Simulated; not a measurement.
System: C2H3F2 (charge 0, doublet). It need not be the lowest isomer of its formula. 
Structure (B3LYP-D3(BJ)/def2-TZVP minimum search):
SMILES: [CH2]C(F)F
```xyz
7

C      1.3722     0.0569     0.2737
C     -0.0995    -0.0259     0.3238
F     -0.6671     1.0911    -0.2380
F     -0.5476    -1.1179    -0.3777
H      1.8531     1.0183     0.3687
H      1.9543    -0.8515     0.2505
H     -0.5116    -0.1122     1.3373
```
Charge 0, spin multiplicity 2.

Computed values are from the program. Valence correlation only, unless marked. UHF or UKS for open shells. No spin-orbit coupling. No relativistic terms. CBS marks a two-point X^-3 extrapolation of the correlation energy; Hartree-Fock from the larger set (for Q and 5 zeta extrapolated as (X+1)exp(-9√X)).

Task: What is the T1 diagnostic at CCSD/cc-pV5Z?

Result: 0.012.

Task: What is the total energy at CCSD(T)/CBS(cc-pVQZ,cc-pV5Z)?

Result: -277.4143 Eh.

Task: What is the dipole moment at CCSD(T)/aug-cc-pVDZ?

Result: 2.31 D.

Task: What is the atomisation energy De at CCSD(T)/CBS(cc-pVQZ,cc-pV5Z)?

Result: 2614.7 kJ/mol.
